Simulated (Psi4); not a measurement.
B, charge +1, singlet (a state made from the parent by changing its charge); MP2/def2-SVP run with Psi4.

The Psi4 input:
```
memory 2 GB

molecule {
1 1
  B     0.00000000    0.00000000    0.00000000
}

set basis def2-svp

energy('mp2')
print_variables()
```

Write the output that Psi4 gives for this input, abridged.


```
    SCF Algorithm Type (re)set to DF.

   => Loading Basis Set <=

    Name: DEF2-SVP
    Role: ORBITAL
    Keyword: BASIS

         ---------------------------------------------------------
                                   SCF
               by Justin Turney, Rob Parrish, Andy Simmonett
                          and Daniel G. A. Smith
                              RHF Reference
         ---------------------------------------------------------

  ==> Geometry <==

    Molecular point group: d2h
    Geometry (in Angstrom), charge = 1, multiplicity = 1:

       Center              X                  Y                   Z               Mass
    ------------   -----------------  -----------------  -----------------  -----------------
         B            0.000000000000     0.000000000000     0.000000000000    11.009305360000

  Running in d2h symmetry.

  Rotational constants: A = ************  B = ************  C = ************ [cm^-1]
  Rotational constants: A = ************  B = ************  C = ************ [MHz]
  Nuclear repulsion =    0.000000000000000

  Charge       = 1
  Multiplicity = 1
  Electrons    = 4
  Nalpha       = 2
  Nbeta        = 2

  ==> Algorithm <==

  SCF Algorithm Type is DF.
  DIIS enabled.
  MOM disabled.
  Fractional occupation disabled.
  Guess Type is CORE.
  Energy threshold   = 1.00e-08
  Density threshold  = 1.00e-08
  Integral threshold = 1.00e-12

  ==> Primary Basis <==

  Basis Set: DEF2-SVP
    Blend: DEF2-SVP
    Number of shells: 6
    Number of basis functions: 14
    Number of Cartesian functions: 15
    Spherical Harmonics?: true
    Max angular momentum: 2

   => Loading Basis Set <=

    Name: (DEF2-SVP AUX)
    Role: JKFIT
    Keyword: DF_BASIS_SCF

  ==> Integral Setup <==

  SCF_SUBTYPE=INCORE selected. In-core MEM_DF algorithm will be used.
  Using in-core AOs.

  ==> MemDFJK: Density-Fitted J/K Matrices <==

    J tasked:                   Yes
    K tasked:                   Yes
    wK tasked:                   No
    Algorithm:                 Core
    Schwarz Cutoff:           1E-12
    Mask sparsity (%):       0.0000
    Fitting Condition:        1E-10

   => Auxiliary Basis Set <=

  Basis Set: (DEF2-SVP AUX)
    Blend: DEF2-UNIVERSAL-JKFIT
    Number of shells: 25
    Number of basis functions: 75
    Number of Cartesian functions: 89
    Spherical Harmonics?: true
    Max angular momentum: 4

  Minimum eigenvalue in the overlap matrix is 1.7655244076E-01.
  Reciprocal condition number of the overlap matrix is 9.1959048816E-02.
    Using symmetric orthogonalization.

  ==> Pre-Iterations <==

  SCF Guess: Core (One-Electron) Hamiltonian.

   -------------------------------------------------------
    Irrep   Nso     Nmo     Nalpha   Nbeta   Ndocc  Nsocc
   -------------------------------------------------------
     Ag         5       5       2       2       2       0
     B1g        1       1       0       0       0       0
     B2g        1       1       0       0       0       0
     B3g        1       1       0       0       0       0
     Au         0       0       0       0       0       0
     B1u        2       2       0       0       0       0
     B2u        2       2       0       0       0       0
     B3u        2       2       0       0       0       0
   -------------------------------------------------------
    Total      14      14       2       2       2       0
   -------------------------------------------------------

  ==> Iterations <==

                           Total Energy        Delta E     RMS |[F,P]|

   @DF-RHF iter   1:   -24.07063259212084   -2.40706e+01   4.63681e-02 ADIIS/DIIS
   @DF-RHF iter   2:   -24.19337682892971   -1.22744e-01   1.20528e-02 ADIIS/DIIS
   @DF-RHF iter   3:   -24.20192470373344   -8.54787e-03   6.08438e-04 ADIIS/DIIS
   @DF-RHF iter   4:   -24.20194301616227   -1.83124e-05   1.55267e-05 DIIS
   @DF-RHF iter   5:   -24.20194302982910   -1.36668e-08   1.18386e-07 DIIS
   @DF-RHF iter   6:   -24.20194302982991   -8.10019e-13   7.48405e-10 DIIS
  Energy and wave function converged.

  ==> Post-Iterations <==

    Orbital Energies [Eh]
    ---------------------

    Doubly Occupied:

       1Ag    -8.192284     2Ag    -0.864828

    Virtual:

       1B1u   -0.280034     1B2u   -0.280034     1B3u   -0.280034
       3Ag     0.037610     2B1u    0.160270     2B2u    0.160270
       2B3u    0.160270     1B1g    0.881474     1B2g    0.881474
       1B3g    0.881474     4Ag     0.881474     5Ag     0.881474

    Final Occupation by Irrep:
             Ag   B1g   B2g   B3g    Au   B1u   B2u   B3u
    DOCC [     2,    0,    0,    0,    0,    0,    0,    0 ]
    NA   [     2,    0,    0,    0,    0,    0,    0,    0 ]
    NB   [     2,    0,    0,    0,    0,    0,    0,    0 ]

  @DF-RHF Final Energy:   -24.20194302982991

   => Energetics <=

    Nuclear Repulsion Energy =              0.0000000000000000
    One-Electron Energy =                 -30.2896610640312822
    Two-Electron Energy =                   6.0877180342013713
    Total Energy =                        -24.2019430298299127

Computation Completed

Properties will be evaluated at   0.000000,   0.000000,   0.000000 [a0]

Properties computed using the SCF density matrix

 Multipole Moments:

 ------------------------------------------------------------------------------------
     Multipole            Electronic (a.u.)      Nuclear  (a.u.)        Total (a.u.)
 ------------------------------------------------------------------------------------

 L = 1.  Multiply by 2.5417464519 to convert [e a0] to [Debye]
 Dipole X            :          0.0000000            0.0000000            0.0000000
 Dipole Y            :          0.0000000            0.0000000            0.0000000
 Dipole Z            :          0.0000000            0.0000000            0.0000000
 Magnitude           :                                                    0.0000000

 ------------------------------------------------------------------------------------

  //>>>>>>>>>>>>>>>>>>>>>>>>>>>>>>>>>>>//
  //               DFMP2               //
  //<<<<<<<<<<<<<<<<<<<<<<<<<<<<<<<<<<<//

   => Loading Basis Set <=

    Name: (DEF2-SVP AUX)
    Role: RIFIT
    Keyword: DF_BASIS_MP2

	 --------------------------------------------------------
	                          DF-MP2
	      2nd-Order Density-Fitted Moller-Plesset Theory

	        Rob Parrish, Justin Turney, Andy Simmonett,
	           Ed Hohenstein, and C. David Sherrill
	 --------------------------------------------------------

   => Auxiliary Basis Set <=

  Basis Set: (DEF2-SVP AUX)
    Blend: DEF2-SVP-RI
    Number of shells: 16
    Number of basis functions: 48
    Number of Cartesian functions: 55
    Spherical Harmonics?: true
    Max angular momentum: 3

	 --------------------------------------------------------
	                 NBF =    14, NAUX =    48
	 --------------------------------------------------------
	   CLASS    FOCC     OCC    AOCC    AVIR     VIR    FVIR
	   PAIRS       0       2       2      12      12       0
	 --------------------------------------------------------

	-----------------------------------------------------------
	 ==================> DF-MP2 Energies <====================
	-----------------------------------------------------------
	 Reference Energy          =     -24.2019430298299092 [Eh]
	 Singles Energy            =      -0.0000000000000000 [Eh]
	 Same-Spin Energy          =      -0.0000456389235940 [Eh]
	 Opposite-Spin Energy      =      -0.0338892825667774 [Eh]
	 Correlation Energy        =      -0.0339349214903714 [Eh]
	 Total Energy              =     -24.2358779513202798 [Eh]
	-----------------------------------------------------------
	 ================> DF-SCS-MP2 Energies <==================
	-----------------------------------------------------------
	 SCS Same-Spin Scale       =       0.3333333333333333 [-]
	 SCS Opposite-Spin Scale   =       1.2000000000000000 [-]
	 SCS Same-Spin Energy      =      -0.0000152129745313 [Eh]
	 SCS Opposite-Spin Energy  =      -0.0406671390801329 [Eh]
	 SCS Correlation Energy    =      -0.0406823520546643 [Eh]
	 SCS Total Energy          =     -24.2426253818845723 [Eh]
	-----------------------------------------------------------

  Variable Map:
  ----------------------------------------------------------------------------
  "CURRENT CORRELATION ENERGY"           =>      -0.033934921490
  "CURRENT ENERGY"                       =>     -24.235877951320
  "CURRENT REFERENCE ENERGY"             =>     -24.201943029830
  "CUSTOM SCS-MP2 CORRELATION ENERGY"    =>      -0.040682352055
  "CUSTOM SCS-MP2 TOTAL ENERGY"          =>     -24.242625381885
  "DD SOLVATION ENERGY"                  =>       0.000000000000
  "HF KINETIC ENERGY"                    =>      24.205642183226
  "HF POTENTIAL ENERGY"                  =>     -48.407585213056
  "HF TOTAL ENERGY"                      =>     -24.201943029830
  "HF VIRIAL RATIO"                      =>       1.999847178052
  "MP2 CORRELATION ENERGY"               =>      -0.033934921490
  "MP2 DOUBLES ENERGY"                   =>      -0.033934921490
  "MP2 OPPOSITE-SPIN CORRELATION ENERGY" =>      -0.033889282567
  "MP2 SAME-SPIN CORRELATION ENERGY"     =>      -0.000045638924
  "MP2 SINGLES ENERGY"                   =>      -0.000000000000
  "MP2 TOTAL ENERGY"                     =>     -24.235877951320
  "NUCLEAR REPULSION ENERGY"             =>       0.000000000000
  "ONE-ELECTRON ENERGY"                  =>     -30.289661064031
  "PCM POLARIZATION ENERGY"              =>       0.000000000000
  "PE ENERGY"                            =>       0.000000000000
  "SCF ITERATION ENERGY"                 =>     -24.201943029830
  "SCF ITERATIONS"                       =>       6.000000000000
  "SCF TOTAL ENERGY"                     =>     -24.201943029830
  "SCS-MP2 CORRELATION ENERGY"           =>      -0.040682352055
  "SCS-MP2 TOTAL ENERGY"                 =>     -24.242625381885
  "TWO-ELECTRON ENERGY"                  =>       6.087718034201

  Array Variable Map:
  ----------------------------------------------------------------------------
  "CURRENT DIPOLE"                       =>       0.000000000000 ... 0.000000000000 1 by 3
  "SCF DIPOLE"                           =>       0.000000000000 ... 0.000000000000 1 by 3
  "SCF TOTAL ENERGIES"                   =>     -24.070632592121 ... -24.201943029830 1 by 6
```
